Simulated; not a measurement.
Results of a calculation; reference values are marked as such.
How relativity changes the ionisation of the francium ion Fr+ ([Rn]) to Fr2+ ([Hg] 6p5). Spin-unpolarised spherical Kohn-Sham, BLYP, point nucleus unless stated (finite: rms radius 5.6951 fm), a radial shooting solver on a logarithmic mesh with Libxc functionals. A level marked "c x" has the speed of light scaled by that factor and shares open shells by 2j + 1; other Dirac levels either fill j = l - 1/2 first or share by 2j + 1.

level                               E(Fr+) (hartree)  E(Fr2+) (hartree)  IE (eV)   HOMO  <r> HOMO (bohr)
non-rel.                                 -22480.4597        -22479.6642   21.646     6p            2.299
scalar-rel.                              -24259.6151        -24258.8119   21.855     6p            2.244
scalar-rel., finite nucleus              -24249.4077        -24248.6044   21.859     6p            2.244
Dirac, 2j+1 shares                       -24329.7969        -24328.9820   22.177  6p3/2            2.334
Dirac, low j first                       -24329.7969        -24329.0437   20.495  6p3/2            2.334
Dirac, 2j+1 shares, finite nucleus       -24319.4261        -24318.6110   22.180  6p3/2            2.333
Dirac, c x 0.75                          -26794.5343        -26793.6695   23.533  6p3/2            2.397
Dirac, c x 5                             -22540.1162        -22539.3203   21.657  6p3/2            2.300
Dirac, c x 10                            -22495.2907        -22494.4951   21.649  6p3/2            2.299

NIST Atomic Spectra Database: 22 eV (semi-empirical). The relativistic part of the total energy of Fr+ is -1839 hartree (Dirac, 2j+1 shares, finite nucleus), 8.2 % of the non-relativistic value. Spin polarisation and multiplet splitting of open shells are left out at every level.

Beside tabulated values, note that relativity, absent from the non-relativistic runs, is large for the heavy elements, and spin-unpolarised runs miss the spin-polarisation part of the exchange energy of open shells, and scalar-relativistic runs lack spin-orbit coupling.

Timing: 18 timed runs behind this needed 0.13 to 0.22 s of wall time each (median 0.2 s), on one thread (processor not recorded).
